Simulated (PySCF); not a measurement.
**Solvent effects on NMR parameters**

Bonds (- single, = double, # triple, : aromatic): C1-C2 1.504 Å, C2-F3 1.373 Å, C2-O4 1.383 Å, O4-B5 1.374 Å, B5-O6 1.361 Å, B5-O7 1.358 Å. C1 carries H8, H9, H10; C2 carries H11; O6 carries H12; O7 carries H13. Stereochemistry as in C[C@@H](F)OB(O)O.

GIAO PBE0/pcSseg-1 in PySCF 2.14 on one PBE0-D3(BJ)/def2-SVP conformer, non-relativistic, equivalent nuclei averaged. Solvents enter as an IEF-PCM continuum (benzene with ε = 2.3, acetone with ε = 20.5) around the gas-phase geometry. Shifts are referred to TMS, CFCl3, BF3·OEt2 computed in the same medium.

Gas phase, δ in ppm: C2 104.1, C1 23.6, F3 -130.3, B5 19.1, H11 5.97, H12/H13 3.19, H8/H9/H10 1.35. Dipole moment 1.59 D.

Question: How does each δ change in the continuum?

Answer: 
```csv
atoms,environment,"Δδ, benzene","Δδ, acetone"
C2,sp3 CH bonded to F and O,+0.9,+2.0
C1,methyl carbon,+0.1,+0.4
F3,fluorine on an sp3 carbon,-2.2,-4.2
B5,boron bonded to 3 O,+0.3,+0.7
H11,hydrogen on an sp3 CH bonded to F and O,+0.03,+0.07
H12/H13,hydrogen on an oxygen bonded to B,+0.38,+0.78
H8/H9/H10,hydrogen on a methyl carbon,+0.05,+0.11
```

Changes are relative to the gas phase. The dipole moment becomes 1.73 D in benzene, 1.90 D in acetone.

Question: Which nuclei move most (in ppm), and what does the model miss?

Answer: F3 (fluorine on an sp3 carbon, -4.2 ppm) in acetone. A continuum only polarises the solute; specific hydrogen bonds, the anisotropy of aromatic solvents and changes of geometry or conformer are outside it.

Cost: 3 timed runs behind this (PBE0/pcSseg-1 NMR shielding; inputs of 13 atoms) took 26 to 41 s of wall time each, on one thread (processor not recorded).
